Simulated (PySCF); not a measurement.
## Identify the compound

The spectra below were simulated for a compound C$_{5}$H$_{6}$F$_{4}$Si.

$^{1}$H NMR (600 MHz, computed): δ 6.78 (m, 1H), 6.57 (m, 1H), 6.29 (m, 1H), 3.93 (m, 1H), 1.46 (m, 1H), 1.34 (m, 1H).

$^{13}$C{$^{1}$H} NMR (computed): δ 148.8 (CH2), 135.8 (CH), 135.5 (C), 86.6 (C), 11.6 (CH2).

Theoretical values (PySCF 2.14): geometry: GFN2-xTB, GIAO PBE0/pcSseg-1 shieldings. Non-relativistic, one computed conformer, one averaged value for each set of equivalent atoms, in vacuum.

References, each an isolated molecule treated in the same way: TMS for $^{1}$H and $^{13}$C.

Q: Choose the structure that fits.
A. F/C=C1/C[C@@H](C(F)(F)F)[SiH2]1
B. C=C[Si@@H]1C[C@@]1(F)C(F)(F)F
C. FC(F)=C(F)[C@@H]1C[C@H](F)[SiH2]1
D. F/C=C1\C[C@H](C(F)(F)F)[SiH2]1
E. FC(F)=C(F)[C@@H]1C[C@@H](F)[SiH2]1

A: B. 

- The formula gives 2 degrees of unsaturation (1 ring in the answer).
- 5 carbon signals for 5 carbons: no two carbons are equivalent.
- Carbon types of the structure: 2 × C, 1 × CH, 2 × CH2, leaving 1 H on heteroatoms.
- δC 148.8: terminal =CH2 carbon; an sp2 carbon of a C=C bond.
- δC 135.8: alkene CH; as expected for a trigonal carbon in a double bond.
- δC 135.5: CF3 carbon; 3 electronegative neighbours deshield it.
- δC 86.6, 11.6: three-membered-ring carbon.
- δH 6.78, 6.57: hydrogen on a terminal =CH2 carbon; a vinylic proton, deshielded by the sp2 carbon and the C=C anisotropy.

The others: FC(F)=C(F)[C@@H]1C[C@@H](F)[SiH2]1 has carbons computed at 164.3, 139.6, 90.4, 38.6, 23.3, with a different DEPT pattern; F/C=C1\C[C@H](C(F)(F)F)[SiH2]1 has carbons computed at 162.5, 138.8, 116.0, 29.5, 29.3, with a different DEPT pattern; FC(F)=C(F)[C@@H]1C[C@H](F)[SiH2]1 has carbons computed at 165.1, 138.2, 86.8, 37.7, 18.5, with a different DEPT pattern; F/C=C1/C[C@@H](C(F)(F)F)[SiH2]1 has carbons computed at 165.1, 138.8, 118.3, 29.8, 28.0, with a different DEPT pattern.

Splittings by $^{19}$F in the carbon and heteronuclear signals aren't shown, as no couplings were computed. Shifts are as computed. Against solution values, carbons near 30 ppm lie about +3 ppm off and those near 130 ppm about +5 ppm. Of 1309 compounds with measured shifts, 239 miss one by over three times the rms of a fit or turn the order of signals round; such compounds aren't used in these exercises. No couplings were computed; multiplicities are counted from neighbouring protons, with m where these are inequivalent, close in shift, in a saturated or five-membered ring or joined by F or P, and br s for small geminal =CH2 splittings.

Time and hardware: 5 timed runs behind this (PBE0/pcSseg-1 NMR shielding; inputs of 16 atoms) needed 69 to 85 s of wall time each (median 71 s), on one thread of Arm Neoverse N1. The hosts were shared with other jobs, which can slow a run.
